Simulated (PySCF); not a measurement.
**Electronic absorption of Cu(NCMe)(OMe)**

Cu(NCMe)(OMe), C₃H₆CuNO (singlet state).
Cartesian coordinates in Å at the PBE0-D3(BJ)/def2-SVP level; atoms count from 1:
```xyz
12
C3H6CuNO angstrom
Cu     0.0678   -0.3432   -0.8719
N      0.0751   -0.4378    0.9502
C      0.0722   -0.4907    2.1055
C      0.0671   -0.5592    3.5507
H      0.0510   -1.6100    3.8751
H     -0.8237   -0.0518    3.9489
H      0.9668   -0.0735    3.9560
O      0.0679   -0.3637   -2.6507
C     -0.0739    0.7104   -3.4893
H     -1.0344    1.2681   -3.3722
H     -0.0497    0.3878   -4.5545
H      0.7293    1.4810   -3.3967
```

Theory: PySCF, TDDFT B3LYP/def2-SVPD, vertical, gas phase, core orbitals frozen in the response.

```tsv
state	E (eV)	λ (nm)	f	main configurations (H = HOMO, L = LUMO)
S1	3.24	382.3	0.0000	H→L (98%)
S2	3.42	362.7	0.017	H-1→L (50%), H→L+1 (48%)
S3	3.49	355.3	0.0045	H-1→L+1 (98%)
S4	3.66	338.9	0.092	H-1→L (46%), H→L+1 (45%)
S5	3.88	319.5	0.0015	H→L+2 (94%)
S6	4.15	298.4	0.012	H-1→L+2 (92%)
S7	4.56	271.9	0.0023	H-2→L+1 (92%)
S8	4.68	264.8	0.0041	H→L+3 (85%)
S9	4.74	261.7	0.097	H-2→L (83%)
S10	4.91	252.5	0.0000	H-4→L (58%), H-3→L+1 (40%)
S11	4.91	252.4	0.0003	H-3→L (56%), H-4→L+1 (41%)
S12	4.99	248.4	0.0081	H-1→L+3 (78%)
S13	5.03	246.7	0.0004	H-3→L+1 (58%), H-4→L (39%)
S14	5.03	246.3	0.0056	H-4→L+1 (52%), H-3→L (38%)
```

Triplets (Tamm–Dancoff): T1 3.12 eV, H→L+1 (95%); T2 3.19 eV, H→L (95%); T3 3.34 eV, H-1→L (94%); T4 3.38 eV, H-1→L+1 (94%).

The lowest singlet lies at 3.24 eV (382 nm, visible) and is dark (f under 0.0005); its leading configuration is HOMO→LUMO (98%). The most intense listed level is S9 at 4.74 eV (262 nm, f = 0.097), 1.49 eV above S1. S10/S11 and S13/S14 lie within about 0.01 eV of each other in each set. For S1 the Löwdin share of copper is 15% in HOMO and 11% in LUMO; for S9 the Löwdin share of copper is 77% in HOMO-2 and 11% in LUMO (metal-to-ligand charge transfer by this measure). Of the 14 states listed, 4 reach f = 0.01 and 4 stay under 0.0005. The listed states span 1.79 eV, and the widest gap between neighbours is 0.41 eV (S6 to S7). The oscillator strengths of these states sum to 0.246; summed over the whole spectrum of an exact calculation they would give the number of electrons, 68 (Thomas–Reiche–Kuhn). S1 lies in the visible range (380 to 750 nm), at 382 nm, dark in the vertical dipole picture (f under 0.0005); light of that wavelength is violet, and its complementary colour is yellow-green; a Tamm–Dancoff triplet lies at 398 nm, without intensity as long as spin–orbit coupling is left out. Orbitals of the list HOMO-3 to LUMO+2 that lie within 0.01 eV of each other are written together with a slash and their weights summed (≥ marks a lower bound); for degenerate orbitals outside that list single weights are arbitrary. Only the lowest 15 singlets were computed, as vertical energies without vibronic structure. The highest level found (5.18 eV, f 0.0054 so far) is left out, since the window may have cut off a degenerate partner.

The TDDFT B3LYP/def2-SVPD run behind this (12 atoms in its input) took 44 s on one thread of Arm Neoverse V2, with a peak memory of 0.88 GiB. The host was shared with other jobs, which can slow a run.
